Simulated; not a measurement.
Reaction (substitution at a C–S bond): `C[CH](S)[SbH2]` + NH₃ → `C[CH](N)[SbH2]` + H₂S

Calculated with an electronic-structure code (gas phase, PBE0-D4/def2-TZVP geometries, no zero-point term in ΔE). CCSD(T)/CBS is the MP2 limit (def2-TZVPP, def2-QZVPP) plus CCSD(T) − MP2 in def2-TZVPP, frozen cores. This one scheme is used for every species. Functionals use def2-TZVPP. def2 core potentials past Kr. For Sb outer-core shells are correlated without core-valence functions, which leaves a few kJ/mol of doubt a bond. One conformer a species, not always the lowest.

`C[CH](S)[SbH2]`:

Z-matrix (Å, degrees):
```
C
C 1 1.516
H 1 1.093 2 111.2
H 1 1.095 2 111.0 3 -120.3
H 1 1.092 2 110.4 3 119.7
S 2 1.817 1 108.0 3 60.9
Sb 2 2.182 1 113.9 3 -60.4
H 2 1.092 1 110.0 3 179.3
H 6 1.343 2 97.8 1 178.5
H 7 1.708 2 92.5 1 42.0
H 7 1.717 2 94.5 1 -49.7
```

NH₃:

```xyz
4

N     0.017    0.152    0.237
H    -0.936   -0.125    0.034
H     0.353    0.670   -0.565
H     0.566   -0.697    0.295
```

`C[CH](N)[SbH2]`:

Z-matrix (Å, degrees):
```
C
C 1 1.513
H 1 1.091 2 111.4
H 1 1.095 2 109.8 3 -120.7
H 1 1.094 2 111.1 3 119.9
N 2 1.446 1 110.3 3 176.2
Sb 2 2.221 1 112.4 3 -58.0
H 2 1.093 1 109.5 3 57.7
H 6 1.013 2 111.4 1 61.7
H 6 1.012 2 112.5 1 -176.9
H 7 1.713 2 91.5 1 -52.1
H 7 1.713 2 96.8 1 39.6
```

H₂S:

Z-matrix (Å, degrees):
```
S
H 1 1.341
H 1 1.341 2 92.3
```

| level | ΔE (eV) |
| --- | --- |
| PBE-D4 | 0.25 |
| PBE0 | 0.24 |

(1) What does CCSD(T)/CBS give? (Best estimate.)

Largest T1 diagnostic among the species: 0.012.

Answers

(1) Computed: +0.32 eV. The listed levels differ from it by -0.07, -0.08 eV.

The D4 term adds +0.05 eV with B3LYP and +0.02 eV with PBE0; it sums over pairs of atoms, weighted by their polarisabilities, and B3LYP, whose exchange is more repulsive, gets the larger term. In def2-TZVPP, CCSD(T) changes the Hartree–Fock value by +0.06 eV (the triples alone add +0.02 eV) and MP2 changes it by +0.14 eV.

B3LYP here is the variant with VWN-RPA as its local correlation; programs differ in this.

CCSD(T)/CBS has its own doubt, a few kJ/mol and more with outer-core shells, so smaller differences from it don't rank the levels.

Wall times of runs on species here (3 to 12 atoms): PBE0-D4/def2-TZVPP single point (4 runs), 0.25 to 3 s each on 2 to 4 threads; PBE-D4/def2-TZVPP single point (4 runs), 0.2 to 2.7 s each on 2 to 4 threads; PBE0-D4/def2-TZVP vibrational analysis (2 runs), 2.9 to 7.5 s each on 2 threads; PBE0-D4/def2-TZVP relaxation (4 runs), 0.6 to 31 s each on 2 to 4 threads; MP2/def2-QZVPP single point (2 runs), 20 to 26 s each on 4 threads; CCSD(T)/def2-TZVPP single point (4 runs), 0.3 s to 4.4 min each on 2 to 4 threads. They ran on various AMD EPYC and Arm Neoverse processors (where recorded). Some hosts were shared, and the program was a development build.
